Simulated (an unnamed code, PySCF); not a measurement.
Breaking the B1–H2 bond in BClH2 (SMILES BCl) (multiplicity 1 held, fragments rigid). Energies count from the point at 1.185 Å.
Geometry at that point (charge 0, multiplicity 1):
```xyz
4

B     -0.0167    -0.3990    -1.1183
H     -1.0656    -0.4900    -1.6631
H      1.0164    -0.6832    -1.6253
Cl     0.0078     0.1864     0.5224
```

R- and RO- levels are restricted; in cc, def2 and unpolarised 6-31G sets they are followed outwards from rest. Active spaces are followed from a long bond inwards. Levels need not reach the same state.

Cores are frozen in the correlated methods. Rows in 3-21G carry no dispersion term and start afresh at each structure.

The values were computed with the unnamed code (Gaussian basis) for Hartree–Fock, density functionals and correlated methods; PySCF for 3-21G rows. Values without a source in brackets are computed.

Energies in eV.

```
R (Å)  R-HF/3-21G  R-MP2/cc-pV(T+d)Z  R-CCSD(T)/cc-pV(T+d)Z  FIC-MRCISD+Q on CASSCF(2,2)/cc-pV(T+d)Z
-----  ----------  -----------------  ---------------------  ---------------------------------------
0.948        1.10               1.06                   1.08                                     1.07
1.067        0.20               0.21                   0.22                                     0.22
1.185        0.00               0.00                   0.00                                     0.00
1.304        0.18               0.15                   0.14                                     0.14
1.422        0.56               0.50                   0.47                                     0.47
1.600        1.29               1.19                   1.12                                     1.12
1.778        2.08               1.94                   1.81                                     1.81
2.074        3.39               3.11                   2.85                                     2.85
2.371        4.57               4.09                   3.63                                     3.63
2.726        5.79               4.99                   4.20                                     4.22
3.200        7.07               5.78                   4.44                                     4.57
3.793        8.23               6.22                   4.31                                     4.70
```

Doubts at one or more of the structures used: a restricted determinant that unrestricted orbitals would lower (R-HF/3-21G, R-MP2/cc-pV(T+d)Z, R-CCSD(T)/cc-pV(T+d)Z); other coupled-cluster roots lie near (R-CCSD(T)/cc-pV(T+d)Z); T1 above 0.05 (R-CCSD(T)/cc-pV(T+d)Z).

The unnamed code is a program for electronic structure.
